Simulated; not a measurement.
A set of 12 reactions (ligand exchange), with CCSD(T)/CBS values in kJ/mol:

```tsv
reaction	ΔE
`C[SiH2]O[SiH2]F` + `S[SiH](Cl)Cl` → `C[SiH2]S[SiH](Cl)Cl` + `O[SiH2]F`	38.8
`[CH3][GaH][CH2]Cl` + `OCF` → `[CH3][GaH][O]CF` + `CCl`	-85.0
`NB(F)O[SiH3]` + CH₃OH → `COB(N)O[SiH3]` + H–F	16.7
`CC(C)[NH][Al]([F])[F]` + HCl → `[F][Al]([F])[Cl]` + `CC(C)N`	-63.4
`[OH][GaH][BH]BF` + `[AsH3]` → `FB[AsH2]` + `[BH2][GaH][OH]`	-18.0
`CCBC[SiH3]` + `C=C(C)O` → `C=C(C)O[SiH3]` + `CBCC`	-60.0
`C[O][W](=[O])(=[O])[Cl]` + HCl → `[O]=[W](=[O])([Cl])[Cl]` + CH₃OH	-7.8
`[SiH3][SiH2]S[SiH3]` + `CCNc1ccccc1` → `CCN([SiH3])c1ccccc1` + `[SiH3][SiH2]S`	22.7
`[F][Al]([F])[N]([SiH3])[SiH3]` + NH₃ → `[NH2][Al]([F])[F]` + `[SiH3]N[SiH3]`	7.9
`C[N]([SiH3])[ZnH]` + `C[O][In]([OH])[SH]` → `C[O][In]([SH])[O][SiH3]` + `C[NH][ZnH]`	-42.1
`[CH3][Al]([NH2])[CH2]F` + HCl → `[CH3][Al]([NH2])[Cl]` + `CF`	-196.4
`[CH3][SnH]([F])[SiH3]` + HCl → `[CH3][SnH]([SiH3])[Cl]` + H–F	-42.4
```

Program: an electronic-structure code. Geometries: PBE0-D4/def2-TZVP. ΔE: electronic, gas phase. CCSD(T)/CBS adds triple-zeta CCSD(T) − MP2 to the extrapolated MP2 energy (def2 sets, frozen cores). This one scheme is used for every species. Functionals use def2-TZVPP. B3LYP here is the variant with VWN-RPA as its local correlation; programs differ in this. def2 core potentials past Kr. For As, Ga, In, Sn, W outer-core shells are correlated without core-valence functions, which leaves a few kJ/mol of doubt a bond. Scalar relativity is left out up to krypton. One conformer a species, not always the lowest. Close contacts that the SMILES don't draw, and that count in the energies: Cl···Ga 2.74 Å in `[CH3][GaH][CH2]Cl`.

Problem. Give the mean, mean absolute and largest difference (level minus CCSD(T)/CBS, kJ/mol) for: r2SCAN-D4, PBE0-D4, B3LYP-D4, ωB97M-V, B2PLYP, PBE, r2SCAN, PBE0, HF/def2-TZVPP, SCS-MP2/def2-TZVPP, HF/def2-QZVPP, MP2/def2-QZVPP, SCS-MP2/def2-QZVPP, CCSD/CBS(def2). (Estimate.)

Solution. The calculation gave: 
```json
{"level": "r2SCAN-D4", "mean": "2.5", "mean absolute": "4.0", "largest": "8.1"}
{"level": "PBE0-D4", "mean": "2.2", "mean absolute": "4.4", "largest": "-10.6"}
{"level": "B3LYP-D4", "mean": "1.8", "mean absolute": "4.5", "largest": "9.1"}
{"level": "ωB97M-V", "mean": "1.8", "mean absolute": "2.6", "largest": "5.8"}
{"level": "B2PLYP", "mean": "0.9", "mean absolute": "4.7", "largest": "9.0"}
{"level": "PBE", "mean": "5.4", "mean absolute": "8.2", "largest": "14.8"}
{"level": "r2SCAN", "mean": "2.7", "mean absolute": "4.4", "largest": "9.4"}
{"level": "PBE0", "mean": "2.9", "mean absolute": "5.6", "largest": "13.8"}
{"level": "HF/def2-TZVPP", "mean": "-2.0", "mean absolute": "14.1", "largest": "31.5"}
{"level": "SCS-MP2/def2-TZVPP", "mean": "-1.5", "mean absolute": "3.7", "largest": "-7.9"}
{"level": "HF/def2-QZVPP", "mean": "-2.0", "mean absolute": "14.7", "largest": "34.1"}
{"level": "MP2/def2-QZVPP", "mean": "-3.3", "mean absolute": "3.5", "largest": "-11.1"}
{"level": "SCS-MP2/def2-QZVPP", "mean": "-2.2", "mean absolute": "3.5", "largest": "-6.6"}
{"level": "CCSD/CBS(def2)", "mean": "-0.1", "mean absolute": "2.2", "largest": "5.9"}
```

The largest T1 diagnostic in the set is 0.022, for `[O]=[W](=[O])([Cl])[Cl]` (customary mark 0.02).

CCSD(T)/CBS is a level of theory with its own doubt, and the functionals carry their triple-zeta basis error, so these figures describe this set and don't rank the functionals.

Wall times of runs on species here (2 to 23 atoms): PBE0-D4/def2-TZVPP single point (43 runs), 0.15 to 12 s each on 2 to 4 threads, plus one NVIDIA H100 GPU for 6 of the runs; B3LYP-D4/def2-TZVPP single point (43 runs), 0.25 to 14 s each on 2 to 4 threads, plus one NVIDIA H100 GPU for 6 of the runs; wB97M-V/def2-TZVPP single point (43 runs), 0.55 to 22 s each on 2 to 4 threads, plus one NVIDIA H100 GPU for 6 of the runs; MP2/def2-QZVPP single point (32 runs), 3.6 to 47 s each on 2 to 4 threads, plus one NVIDIA H100 GPU for 7 of the runs; PBE0-D4/def2-TZVP relaxation (43 runs), 0.65 s to 4 min each on 2 to 4 threads, plus one NVIDIA H100 GPU for 7 of the runs; PBE0-D4/def2-TZVP vibrational analysis (36 runs), 1.2 s to 5.3 min each on 2 to 4 threads, plus one NVIDIA H100 GPU for one of the runs. They ran on various AMD EPYC, Arm Neoverse and Intel Xeon processors (where recorded). Some hosts and some GPUs were shared, so the times are rough. The program was a development build.
